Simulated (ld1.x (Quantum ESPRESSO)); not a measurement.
# LDA (PZ) TM dataset for Ra, fully relativistic all-electron reference.

Input for ld1.x (Quantum ESPRESSO) 7.5:

```
&input
   title='Ra', zed=88., rel=2, dft='PZ', iswitch=3,
   config='[Rn] 6d1 7s1 7p0', rel_dist='average',
   nld=5, rlderiv=4.55, eminld=-2.0, emaxld=5.0, deld=0.02
 /
 &inputp
   pseudotype=2, tm=.true., lloc=2,
   nlcc=.false.,
   file_pseudopw='Ra.UPF', file_wfcaegen='ae.wfc', file_wfcncgen='nc.wfc', file_beta='beta', file_chi='chi'
 /
3
7S  1  0   1.00   0.00  3.40  3.40  0.0
7P  2  1   0.00   0.00  4.20  4.20  0.0
6D  3  2   1.00   0.00  3.95  3.95  0.0
 &test
   configts(1)='6d1 7s1 7p0'
 /
```

Command:

```bash
ld1.x < Ra.in > Ra.out
```

Output (shortened: banner, matrices, multipoles, cross overlaps and the repeated all-electron block are left out):

```
Program LD1 v.7.5
 classical turning point too close to mesh           7           0          -1
 classical turning point too close to mesh           7           1           1
 classical turning point too close to mesh           7           1          -2
     --------------------------- All-electron run ----------------------------

     Ra
     dirac relativistic calculation

     atomic number is 88.00
     dft =PZ   lsd =0 sic =0 latt =0  beta=0.20 tr2=1.0E-14
     Exchange-correlation= PZ
                           (   1   1   0   0   0   0   0)
     mesh =1287 r(mesh) =  99.25211 a.u. xmin = -7.00 dx = 0.01250
     1 Ry =  13.60569312 eV, c = 137.03599908

     n l j   nl                  e(Ry)          e(Ha)          e(eV)
     Spin orbit split results
     1 0 0.5 1S 1( 2.00)     -7639.7704     -3819.8852   -103944.3715
     2 0 0.5 2S 1( 2.00)     -1402.6006      -701.3003    -19083.3536
     2 1 0.5 2P 1( 2.00)     -1350.6066      -675.3033    -18375.9385
     2 1 1.5 2P 1( 4.00)     -1124.7097      -562.3548    -15302.4546
     3 0 0.5 3S 1( 2.00)      -347.7818      -173.8909     -4731.8118
     3 1 0.5 3P 1( 2.00)      -324.1869      -162.0935     -4410.7877
     3 1 1.5 3P 1( 4.00)      -272.7727      -136.3864     -3711.2622
     4 0 0.5 4S 1( 2.00)       -85.2088       -42.6044     -1159.3250
     4 1 0.5 4P 1( 2.00)       -74.7432       -37.3716     -1016.9327
     4 1 1.5 4P 1( 4.00)       -61.6348       -30.8174      -838.5835
     3 2 1.5 3D 1( 4.00)      -234.7635      -117.3817     -3194.1198
     3 2 2.5 3D 1( 6.00)      -224.0990      -112.0495     -3049.0224
     5 0 0.5 5S 1( 2.00)       -17.7101        -8.8550      -240.9577
     5 1 0.5 5P 1( 2.00)       -13.8106        -6.9053      -187.9033
     5 1 1.5 5P 1( 4.00)       -10.9144        -5.4572      -148.4985
     4 2 1.5 4D 1( 4.00)       -44.7793       -22.3897      -609.2541
     4 2 2.5 4D 1( 6.00)       -42.3452       -21.1726      -576.1363
     6 0 0.5 6S 1( 2.00)        -2.5342        -1.2671       -34.4790
     5 2 1.5 5D 1( 4.00)        -5.2694        -2.6347       -71.6941
     5 2 2.5 5D 1( 6.00)        -4.8593        -2.4297       -66.1144
     4 3 2.5 4F 1( 6.00)       -20.2572       -10.1286      -275.6128
     4 3 3.5 4F 1( 8.00)       -19.6519        -9.8260      -267.3778
     6 1 0.5 6P 1( 2.00)        -1.5035        -0.7517       -20.4560
     6 1 1.5 6P 1( 4.00)        -1.0874        -0.5437       -14.7951
     6 2 1.5 6D 1( 0.40)        -0.1017        -0.0509        -1.3843
     6 2 2.5 6D 1( 0.60)        -0.0857        -0.0428        -1.1659
     7 0 0.5 7S 1( 1.00)        -0.2409        -0.1204        -3.2774
     7 1 0.5 7P 1( 0.00)        -0.0967        -0.0483        -1.3152
     7 1 1.5 7P 1( 0.00)        -0.0700        -0.0350        -0.9519
     Averaged results
     1 0     1S 1( 2.00)     -7639.7704     -3819.8852   -103944.3715
     2 0     2S 1( 2.00)     -1402.6006      -701.3003    -19083.3536
     2 1     2P 1( 6.00)     -1200.0086      -600.0043    -16326.9492
     3 0     3S 1( 2.00)      -347.7818      -173.8909     -4731.8118
     3 1     3P 1( 6.00)      -289.9108      -144.9554     -3944.4373
     4 0     4S 1( 2.00)       -85.2088       -42.6044     -1159.3250
     4 1     4P 1( 6.00)       -66.0042       -33.0021      -898.0333
     3 2     3D 1(10.00)      -228.3648      -114.1824     -3107.0614
     5 0     5S 1( 2.00)       -17.7101        -8.8550      -240.9577
     5 1     5P 1( 6.00)       -11.8798        -5.9399      -161.6335
     4 2     4D 1(10.00)       -43.3189       -21.6594      -589.3834
     6 0     6S 1( 2.00)        -2.5342        -1.2671       -34.4790
     5 2     5D 1(10.00)        -5.0234        -2.5117       -68.3463
     4 3     4F 1(14.00)       -19.9113        -9.9557      -270.9071
     6 1     6P 1( 6.00)        -1.2261        -0.6131       -16.6821
     6 2     6D 1( 1.00)        -0.0921        -0.0461        -1.2533
     7 0     7S 1( 1.00)        -0.2409        -0.1204        -3.2774
     7 1     7P 1( 0.00)        -0.0789        -0.0394        -1.0730

     final scf error:  7.6E-15 reached in  34 iterations

     Etot =  -50074.650413 Ry,  -25037.325206 Ha, -681300.326759 eV

     Ekin =   60051.311714 Ry,   30025.655857 Ha,  817039.718809 eV
     Encl = -128172.830499 Ry,  -64086.415250 Ha,-1743880.198477 eV
     Eh   =   18904.361924 Ry,    9452.180962 Ha,  257206.947019 eV
     Exc  =    -857.493551 Ry,    -428.746776 Ha,  -11666.794110 eV

     normalization and overlap integrals

     s(1S/1S) =  1.000000  <r> =   0.0146  <r2> =    0.0003  r(max) =   0.0087
     s(2S/2S) =  1.000000  <r> =   0.0604  <r2> =    0.0044  r(max) =   0.0516
     s(2P/2P) =  1.000000  <r> =   0.0492  <r2> =    0.0031  r(max) =   0.0382
     s(2P/2P) =  1.000000  <r> =   0.0589  <r2> =    0.0042  r(max) =   0.0461
     s(3S/3S) =  1.000000  <r> =   0.1573  <r2> =    0.0284  r(max) =   0.1455
     s(3P/3P) =  1.000000  <r> =   0.1481  <r2> =    0.0257  r(max) =   0.1350
     s(3P/3P) =  1.000000  <r> =   0.1656  <r2> =    0.0319  r(max) =   0.1530
     s(4S/4S) =  1.000000  <r> =   0.3438  <r2> =    0.1336  r(max) =   0.3280
     s(4P/4P) =  1.000000  <r> =   0.3431  <r2> =    0.1341  r(max) =   0.3239
     s(4P/4P) =  1.000000  <r> =   0.3789  <r2> =    0.1631  r(max) =   0.3580
     s(3D/3D) =  1.000000  <r> =   0.1432  <r2> =    0.0241  r(max) =   0.1177
     s(3D/3D) =  1.000000  <r> =   0.1484  <r2> =    0.0257  r(max) =   0.1222
     s(5S/5S) =  1.000000  <r> =   0.7318  <r2> =    0.5991  r(max) =   0.6857
     s(5P/5P) =  1.000000  <r> =   0.7675  <r2> =    0.6621  r(max) =   0.7119
     s(5P/5P) =  1.000000  <r> =   0.8495  <r2> =    0.8110  r(max) =   0.7868
     s(4D/4D) =  1.000000  <r> =   0.3781  <r2> =    0.1649  r(max) =   0.3448
     s(4D/4D) =  1.000000  <r> =   0.3891  <r2> =    0.1744  r(max) =   0.3535
     s(6S/6S) =  1.000000  <r> =   1.6765  <r2> =    3.1470  r(max) =   1.5260
     s(5D/5D) =  1.000000  <r> =   0.9794  <r2> =    1.0933  r(max) =   0.8695
     s(5D/5D) =  1.000000  <r> =   1.0108  <r2> =    1.1648  r(max) =   0.8915
     s(4F/4F) =  1.000000  <r> =   0.3851  <r2> =    0.1749  r(max) =   0.3043
     s(4F/4F) =  1.000000  <r> =   0.3907  <r2> =    0.1800  r(max) =   0.3081
     s(6P/6P) =  1.000000  <r> =   1.9184  <r2> =    4.1559  r(max) =   1.6865
     s(6P/6P) =  1.000000  <r> =   2.1875  <r2> =    5.4182  r(max) =   1.8873
     s(6D/6D) =  1.000000  <r> =   4.2739  <r2> =   22.3298  r(max) =   2.9972
     s(6D/6D) =  1.000000  <r> =   4.5772  <r2> =   25.6613  r(max) =   3.1905
     s(7S/7S) =  1.000000  <r> =   4.7696  <r2> =   25.7624  r(max) =   4.0457
     s(7P/7P) =  1.000000  <r> =   6.4101  <r2> =   46.9590  r(max) =   5.3263
     s(7P/7P) =  1.000000  <r> =   7.3149  <r2> =   61.0810  r(max) =   6.1114

     ------------------------ End of All-electron run ------------------------

     --------------------- Generating NC pseudopotential ---------------------

      Generating local pot.: lloc=2, j= 1.50, matching radius rcloc =   3.9500

      Generating local pot.: lloc=2, j= 2.50, matching radius rcloc =   3.9500

     Fully relativistic calculation: |psi|^2

     Wfc 7S LC norm =  0.99997457 SC norm =  0.00002444 missing  0.00000098

     Wfc 7P LC norm =  0.99998688 SC norm =  0.00001300 missing  0.00000012

     Wfc 7P LC norm =  0.99998983 SC norm =  0.00000879 missing  0.00000138

      Wfc   7S  rcut= 3.396  Using Troullier-Martins method

      Wfc   7P  rcut= 4.148  Using Troullier-Martins method

      Wfc   7P  rcut= 4.148  Using Troullier-Martins method

     ------------------- End of pseudopotential generation -------------------

 classical turning point too close to mesh           7           0          -1
 classical turning point too close to mesh           7           1           1
 classical turning point too close to mesh           7           1          -2
     Computing logarithmic derivative in   4.55594
     Computing logarithmic derivative in   4.55594
     Computing the partial wave expansion
     R is outside the sphere for l=    0 j= 0.50
     R is outside the sphere for l=    1 j= 0.50
     R is outside the sphere for l=    1 j= 1.50
       no projector for channel:   2
       no projector for channel:   2

     ---------------------- Testing the pseudopotential ----------------------

     Ra
     dirac relativistic calculation

     atomic number is 88.00   valence charge is  2.00
     dft =PZ   lsd =0 sic =0 latt =0  beta=0.20 tr2=1.0E-14
     mesh =1287 r(mesh) =  99.25211 xmin = -7.00 dx = 0.01250

     n l  j  nl             e AE (Ry)       e PS (Ry)    De AE-PS (Ry)
     3 2 1.5 6D   1( 0.40)       -0.10175       -0.09169       -0.01006  !
     3 2 2.5 6D   1( 0.60)       -0.08569       -0.09169        0.00599  !
     1 0 0.5 7S   1( 1.00)       -0.24088       -0.24088        0.00000
     2 1 0.5 7P   1( 0.00)       -0.09666       -0.09666       -0.00000
     2 1 1.5 7P   1( 0.00)       -0.06997       -0.06997        0.00000

     eps = 8.1E-15  iter = 15

     Etot =  -50074.650413 Ry,  -25037.325206 Ha, -681300.326759 eV
     Etotps =    -0.982772 Ry,      -0.491386 Ha,     -13.371297 eV

     Ekin =       0.816478 Ry,       0.408239 Ha,      11.108750 eV
     Encl =      -2.330789 Ry,      -1.165394 Ha,     -31.711995 eV
     Ehrt =       0.783570 Ry,       0.391785 Ha,      10.661015 eV
     Ecxc =      -0.445342 Ry,      -0.222671 Ha,      -6.059183 eV
     Epseu=       0.193310 Ry,       0.096655 Ha,       2.630116 eV

     ---------------------- End of pseudopotential test ----------------------
```

Note: ghost state, extra bound levels that the all-electron valence spectrum of the same l lacks: s at -5.2 eV. A true bound ghost makes a file unfit for plane-wave use.

Generation and configuration tests took about 4.8 s on one core of a shared server CPU.

Transferability test of the new file with ld1.x, input:

```
&input
   title='Ra', zed=88., rel=2, dft='PZ', iswitch=2,
   config='[Rn] 6d1 7s1 7p0', rel_dist='average'
 /
 &test
   file_pseudo='Ra.UPF', nconf=8,
   configts(1)='6d1 7s1 7p0',
   configts(2)='6d0 7s2 7p0',
   configts(3)='6d0 7s1 7p0',
   configts(4)='6d0 7s1.5 7p0',
   configts(5)='6d0 7s1 7p1',
   configts(6)='6d0 7s0 7p1',
   configts(7)='6d0.5 7s1.5 7p0',
   configts(8)='6d1 7s0 7p0'
 /
```

```bash
ld1.x < Ra.test.in > Ra.test.out
```

Pseudopotential blocks of its output, shortened (energy terms left out; the distinct warnings before each block abridged to one line each):

```
     ---------------------- Testing the pseudopotential ----------------------

     n l  j  nl             e AE (Ry)       e PS (Ry)    De AE-PS (Ry)
     3 2 1.5 6D   1( 0.40)       -0.10175       -0.09169       -0.01006  !
     3 2 2.5 6D   1( 0.60)       -0.08569       -0.09169        0.00599  !
     1 0 0.5 7S   1( 1.00)       -0.24088       -0.24088        0.00000
     2 1 0.5 7P   1( 0.00)       -0.09666       -0.09666       -0.00000
     2 1 1.5 7P   1( 0.00)       -0.06997       -0.06997        0.00000

     eps = 8.1E-15  iter = 15

     Etot =  -50074.650413 Ry,  -25037.325206 Ha, -681300.326759 eV
     Etotps =    -0.982772 Ry,      -0.491386 Ha,     -13.371297 eV

     ---------------------- End of pseudopotential test ----------------------

          ---------------------- Testing the pseudopotential ----------------------

     n l  j  nl             e AE (Ry)       e PS (Ry)    De AE-PS (Ry)
     3 2 1.5 6D   1( 0.00)       -0.11642       -0.09826       -0.01816  !
     3 2 2.5 6D   1( 0.00)       -0.09874       -0.09826       -0.00048
     1 0 0.5 7S   1( 2.00)       -0.25152       -0.25149       -0.00002
     2 1 0.5 7P   1( 0.00)       -0.10038       -0.10126        0.00088
     2 1 1.5 7P   1( 0.00)       -0.07058       -0.07123        0.00065

     eps = 5.5E-15  iter = 12

     Etot =  -50074.797830 Ry,  -25037.398915 Ha, -681302.332477 eV
     Etotps =    -1.133617 Ry,      -0.566809 Ha,     -15.423647 eV
     dEtot_ae =      -0.147418 Ry
     dEtot_ps =      -0.150845 Ry,   Delta E=       0.003427 Ry

     ---------------------- End of pseudopotential test ----------------------

          Warning: n=2, l=1 expected 0 nodes, found 1
     ---------------------- Testing the pseudopotential ----------------------

     n l  j  nl             e AE (Ry)       e PS (Ry)    De AE-PS (Ry)
     3 2 1.5 6D   1( 0.00)       -0.47926       -0.43985       -0.03941  !
     3 2 2.5 6D   1( 0.00)       -0.45455       -0.43985       -0.01469  !
     1 0 0.5 7S   1( 1.00)       -0.58415       -0.57467       -0.00949  !
     2 1 0.5 7P   1( 0.00)       -0.38971       -0.38789       -0.00181
     2 1 1.5 7P   1( 0.00)       -0.33823       -0.37325        0.03503  !

     eps = 3.1E-15  iter = 11

     Etot =  -50074.383305 Ry,  -25037.191653 Ha, -681296.692574 eV
     Etotps =    -0.722245 Ry,      -0.361122 Ha,      -9.826639 eV
     dEtot_ae =       0.267108 Ry
     dEtot_ps =       0.260528 Ry,   Delta E=       0.006580 Ry

     ---------------------- End of pseudopotential test ----------------------

          ---------------------- Testing the pseudopotential ----------------------

     n l  j  nl             e AE (Ry)       e PS (Ry)    De AE-PS (Ry)
     3 2 1.5 6D   1( 0.00)       -0.29017       -0.26471       -0.02546  !
     3 2 2.5 6D   1( 0.00)       -0.26888       -0.26471       -0.00417
     1 0 0.5 7S   1( 1.50)       -0.41287       -0.41049       -0.00238
     2 1 0.5 7P   1( 0.00)       -0.23968       -0.24015        0.00047
     2 1 1.5 7P   1( 0.00)       -0.19888       -0.20321        0.00433

     eps = 1.1E-16  iter = 11

     Etot =  -50074.632235 Ry,  -25037.316117 Ha, -681300.079431 eV
     Etotps =    -0.968485 Ry,      -0.484243 Ha,     -13.176910 eV
     dEtot_ae =       0.018178 Ry
     dEtot_ps =       0.014287 Ry,   Delta E=       0.003891 Ry

     ---------------------- End of pseudopotential test ----------------------

          Warning: n=1, l=0 expected 0 nodes, found 1
     ---------------------- Testing the pseudopotential ----------------------

     n l  j  nl             e AE (Ry)       e PS (Ry)    De AE-PS (Ry)
     3 2 1.5 6D   1( 0.00)       -0.18400       -0.12675       -0.05725  !
     3 2 2.5 6D   1( 0.00)       -0.16342       -0.12675       -0.03667  !
     1 0 0.5 7S   1( 1.00)       -0.30708       -0.27421       -0.03287  !
     2 1 0.5 7P   1( 0.33)       -0.14628       -0.12804       -0.01824  !
     2 1 1.5 7P   1( 0.67)       -0.11337       -0.10596       -0.00741  !

     eps = 6.6E-15  iter = 32

     Etot =  -50074.621506 Ry,  -25037.310753 Ha, -681299.933467 eV
     Etotps =    -0.963805 Ry,      -0.481902 Ha,     -13.113231 eV
     dEtot_ae =       0.028906 Ry
     dEtot_ps =       0.018967 Ry,   Delta E=       0.009939 Ry

     ---------------------- End of pseudopotential test ----------------------

          ---------------------- Testing the pseudopotential ----------------------

     n l  j  nl             e AE (Ry)       e PS (Ry)    De AE-PS (Ry)
     3 2 1.5 6D   1( 0.00)       -0.54311       -0.34653       -0.19658  !
     3 2 2.5 6D   1( 0.00)       -0.51643       -0.34653       -0.16990  !
     1 0 0.5 7S   1( 0.00)       -0.63513       -0.63513        0.00000
     2 1 0.5 7P   1( 0.33)       -0.43821       -0.33616       -0.10205  !
     2 1 1.5 7P   1( 0.67)       -0.38698       -0.35481       -0.03217  !

     eps = 7.7E-15  iter = 39

     Etot =  -50074.154209 Ry,  -25037.077104 Ha, -681293.575556 eV
     Etotps =    -0.581254 Ry,      -0.290627 Ha,      -7.908364 eV
     dEtot_ae =       0.496204 Ry
     dEtot_ps =       0.401518 Ry,   Delta E=       0.094686 Ry

     ---------------------- End of pseudopotential test ----------------------

          ---------------------- Testing the pseudopotential ----------------------

     n l  j  nl             e AE (Ry)       e PS (Ry)    De AE-PS (Ry)
     3 2 1.5 6D   1( 0.20)       -0.10788       -0.09550       -0.01238  !
     3 2 2.5 6D   1( 0.30)       -0.09107       -0.09550        0.00443
     1 0 0.5 7S   1( 1.50)       -0.24530       -0.24616        0.00086
     2 1 0.5 7P   1( 0.00)       -0.09782       -0.09875        0.00092
     2 1 1.5 7P   1( 0.00)       -0.06964       -0.07039        0.00075

     eps = 4.9E-15  iter = 17

     Etot =  -50074.724505 Ry,  -25037.362253 Ha, -681301.334837 eV
     Etotps =    -1.057709 Ry,      -0.528854 Ha,     -14.390857 eV
     dEtot_ae =      -0.074092 Ry
     dEtot_ps =      -0.074936 Ry,   Delta E=       0.000844 Ry

     ---------------------- End of pseudopotential test ----------------------

          ---------------------- Testing the pseudopotential ----------------------

     n l  j  nl             e AE (Ry)       e PS (Ry)    De AE-PS (Ry)
     3 2 1.5 6D   1( 0.40)       -0.43414       -0.41455       -0.01958  !
     3 2 2.5 6D   1( 0.60)       -0.41108       -0.41455        0.00348
     1 0 0.5 7S   1( 0.00)       -0.54733       -0.55330        0.00597  !
     2 1 0.5 7P   1( 0.00)       -0.35963       -0.35602       -0.00360
     2 1 1.5 7P   1( 0.00)       -0.31186       -0.37311        0.06125  !

     eps = 3.2E-15  iter =  7

     Etot =  -50074.259726 Ry,  -25037.129863 Ha, -681295.011186 eV
     Etotps =    -0.595054 Ry,      -0.297527 Ha,      -8.096117 eV
     dEtot_ae =       0.390687 Ry
     dEtot_ps =       0.387719 Ry,   Delta E=       0.002969 Ry

     ---------------------- End of pseudopotential test ----------------------
```
